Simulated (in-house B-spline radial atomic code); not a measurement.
Ionisation energies along the 11-electron series, configuration [Ne] 3s1, as differences of self-consistent energies. Dirac energy differences include first-order Breit, QED and recoil terms. NIST's values go from ground level to ground level; the uncertainty of those that are theory runs from under 0.1 % in few-electron ions to several per cent in heavy many-electron ones. Computed with a B-spline radial code for spherical atoms: Dirac-Hartree-Fock, average of the configuration, finite nuclei.

```csv
ion,configuration after,ionisation energy (eV),IE/(q+1)² (eV),-ε less Coulomb ΔSCF (eV),Breit and QED recoil part (eV),tabulated value (eV),tabulated kind,computed minus tabulated (eV)
Cm85+,[He] 2s2 2p6,13546.3,1.8316,0.16942,-31.264,13550,tabulated theory,-4
Bk86+,[He] 2s2 2p6,?,?,?,?,?,tabulated theory,?
Cf87+,[He] 2s2 2p6,14279.4,1.8439,0.17704,-33.994,14280,tabulated theory,-1
Es88+,[He] 2s2 2p6,?,?,?,?,?,tabulated theory,?
Fm89+,[He] 2s2 2p6,15042.7,1.8571,0.18531,-36.919,15000,tabulated theory,43
Md90+,[He] 2s2 2p6,15436.3,1.8641,0.18972,-38.462,15400,tabulated theory,36
```

Question: Fill in the row of Bk86+.

Answer: ionisation energy (eV): 13909.2; IE/(q+1)² (eV): 1.8377; -ε less Coulomb ΔSCF (eV): 0.17315; Breit and QED recoil part (eV): -32.607; tabulated value (eV): 13910; computed minus tabulated (eV): -1.

Question: Fill in the row of Es88+.

Answer: ionisation energy (eV): 14657.3; IE/(q+1)² (eV): 1.8504; -ε less Coulomb ΔSCF (eV): 0.18109; Breit and QED recoil part (eV): -35.434; tabulated value (eV): 14700; computed minus tabulated (eV): -43.

Cost: 12 timed runs behind this took 0.29 to 0.68 s of wall time each (median 0.4 s), on one thread (processor not recorded).
